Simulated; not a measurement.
Task: These are the eigenvalues of the occupied orbitals of an atom or ion with whole-number occupations (hartree). All-electron calculation, scalar-relativistic Kohn-Sham, SCAN, spin-polarised, spherical densities, finite nucleus; meta-GGA in the generalised Kohn-Sham scheme; Fermi nuclear charge, rms radius of each element as measured or else 0.836 A^(1/3) + 0.57 fm. Program: a radial shooting solver on a logarithmic mesh with Libxc functionals.

| orbital | eigenvalue |
|---|---|
| 1s up | -6357.910 |
| 1s down | -6357.833 |
| 2s up | -1355.684 |
| 2s down | -1355.626 |
| 2p up | -1075.258 |
| 2p down | -1075.179 |
| 3s up | -439.0744 |
| 3s down | -439.0223 |
| 3p up | -362.9575 |
| 3p down | -362.8988 |
| 3d up | -312.8404 |
| 3d down | -312.7656 |
| 4s up | -190.5397 |
| 4s down | -190.4454 |
| 4p up | -163.7370 |
| 4p down | -163.6572 |
| 4d up | -143.9194 |
| 4d down | -143.8005 |
| 5s up | -103.3978 |
| 5s down | -102.7447 |
| 5p up | -92.01019 |

Which element is it, and in what charge state? The configuration may be excited. Open shells, if any, are filled with parallel spins first.

Result: Z = 107, bohrium, charge +56: Bh56+ in [Kr] 4d10 5s2 5p3. The list shows which subshells hold electrons but not how many an open one holds; the 1s level, -6357.9 hartree, gives Z - s = 112.8 by -(Z - s)^2/2, which with screening and relativity narrows Z to a few neighbours, and the depths of the outer levels then fix element, charge and occupations together.

Run time: the run behind this took 0.48 s on one thread (processor not recorded).
